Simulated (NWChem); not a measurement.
Molecule: AlNH₅O₂F; SMILES of its parts N.[OH][Al]([OH])[F]

```xyz
10

Al     0.0422     0.1428    -0.2051
F      1.4195     1.0347     0.2350
O     -1.4418     1.0449    -0.2850
H     -1.4091     2.0087    -0.3785
O      0.2706    -1.2422    -1.2309
H      0.3923    -1.1398    -2.1861
N     -0.2751    -0.9822     1.4418
H     -1.2105    -0.7950     1.8276
H      0.4242    -0.8207     2.1785
H     -0.2248    -1.9676     1.1449
```
Atoms are numbered in this order, from 1.

Program: NWChem. Medium grid unless said otherwise, to which SCAN and Minnesota functionals are sensitive. Coordinates come from a PBE-D3(BJ)/def2-SVP optimisation. Hybrids' shares of exact exchange are those that their runs print; pure functionals count as 0. The functionals differ in more than this share.

```csv
row,share of exact exchange,orbital gap (eV)
PBE/def2-SVP,0.00,5.34
HCTH/407/def2-SVP,0.00,5.34
B3LYP/def2-SVP,0.20,withheld
M06/def2-SVP,0.27,7.91
MN15/def2-SVP,0.44,9.91
BHandHLYP/def2-SVP,0.50,10.44
```

Task: Fit a straight line of the last column on the one before it, predict the withheld value, and compare with the run.

Result: 
1. Means of the 5 shown rows: x = 0.242, y = 7.788. Slope Σ(x − x̄)(y − ȳ)/Σ(x − x̄)² = 2.293/0.2237 = 10.25; intercept 5.307.
2. The shown rows scatter about the line by 0.087 (root mean square); the largest residual is -0.16, at M06/def2-SVP.
3. At x = 0.20 (B3LYP/def2-SVP; inside the shown range) the line gives 7.36.
4. The run gives 7.33, -0.03 from the line, 0.3 times the scatter.
